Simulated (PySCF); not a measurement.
## Telling isomers of C$_{7}$H$_{9}$P apart by NMR

PySCF 2.14.0 with density-fitted response routines calculation with structure optimised with GFN2-xTB and NMR shieldings at PBE0/pcSseg-1/GIAO; no relativistic terms, one conformer, gas phase, rapidly exchanging positions averaged.

References, each an isolated molecule treated in the same way: $^{1}$H and $^{13}$C vs TMS. Splittings of carbon signals by F and P are missing where no couplings were computed. Where no couplings were computed, multiplicities follow the n + 1 count of equivalent neighbours, and m marks all less simple cases (inequivalent or close neighbours, rings, F or P nearby). Shifts are as computed. Against solution values, carbons near 30 ppm lie about +3 ppm off and those near 130 ppm about +5 ppm. Of 1211 compounds with measured shifts, 218 miss one by over three times the rms of a fit or turn the order of signals round; such compounds aren't used in these exercises.

(1) Tabulate the signals of `C=CC=C=PC1CC1`, `C=Cc1c[pH]c(C)c1`, `Cc1cccpc1C`, `CCc1ccccp1` and their relative energies.

(2) What is the quickest way to tell Cc1cccpc1C from CCc1ccccp1?

(3) What is the quickest way to tell C=Cc1c[pH]c(C)c1 from Cc1cccpc1C?

(4) What is the quickest way to tell C=CC=C=PC1CC1 from Cc1cccpc1C?

Results:

(1) 
| SMILES | carbon types | δC | δH | E rel. (kcal/mol) |
| --- | --- | --- | --- | --- |
| C=CC=C=PC1CC1 | 1×C 3×CH 3×CH2 | 269.6, 142.6, 125.7, 125.4, 16.3, 8.5 | 7.10 (m, 1H), 6.44 (m, 1H), 5.59 (m, 1H), 5.40 (m, 1H), 1.01 (m, 2H), 0.58 (m, 1H), 0.55 (m, 2H) | 69.9 |
| C=Cc1c[pH]c(C)c1 | 2×C 3×CH 1×CH2 1×CH3 | 159.6, 159.1, 141.8, 138.7, 137.0, 120.6, 21.6 | 7.38 (m, 1H), 6.86 (m, 1H), 6.41 (m, 1H), 5.81 (m, 1H), 5.54 (m, 1H), 5.01 (m, 1H), 2.46 (m, 3H) | 29.6 |
| Cc1cccpc1C | 2×C 3×CH 2×CH3 | 177.8, 163.7, 146.8, 137.3, 136.9, 26.7, 25.3 | 8.95 (m, 1H), 7.99 (m, 1H), 7.62 (m, 1H), 2.77 (m, 3H), 2.50 (s, 3H) | 0.0 |
| CCc1ccccp1 | 1×C 4×CH 1×CH2 1×CH3 | 189.8, 166.5, 138.3, 135.9, 134.6, 38.8, 26.2 | 9.18 (m, 1H), 8.03 (m, 1H), 8.02 (m, 1H), 7.77 (m, 1H), 3.06 (m, 2H), 1.32 (t, 3H) | 2.0 |

Energies are electronic energies at PBE0/pcSseg-1 on these geometries, without zero-point or thermal terms, each for the one conformer computed, which needn't be the lowest.

(2) Both give the same number of carbon signals, but DEPT or the intensities differ. The first has a substituted aromatic carbon (C) at 146.8 ppm, the second an sp3 CH2 on an aromatic ring at 38.8 ppm. Their most deshielded carbons lie at 177.8 and 189.8 ppm.

(3) Both give the same number of carbon signals, but DEPT or the intensities differ. The first has a terminal =CH2 carbon at 120.6 ppm, the second an aromatic CH at 163.7 ppm. Their most deshielded carbons lie at 159.6 and 177.8 ppm. In the proton spectra the most deshielded non-exchanging signals are 7.38 (m, 1H) and 8.95 (m, 1H).

(4) Count the carbon signals: 6 against 7. The first has a cumulene carbon (C) at 269.6 ppm, the second a substituted aromatic carbon (C) at 177.8 ppm. In the proton spectra the most deshielded non-exchanging signals are 7.10 (m, 1H) and 8.95 (m, 1H).

Timing: 4 timed runs behind this (PBE0/pcSseg-1 NMR shielding; inputs of 17 atoms) took 20 to 87 s of wall time each, on one thread of AMD EPYC 9R14 or Intel Xeon Platinum 8488C (where recorded). Some hosts were shared, so the times are rough.
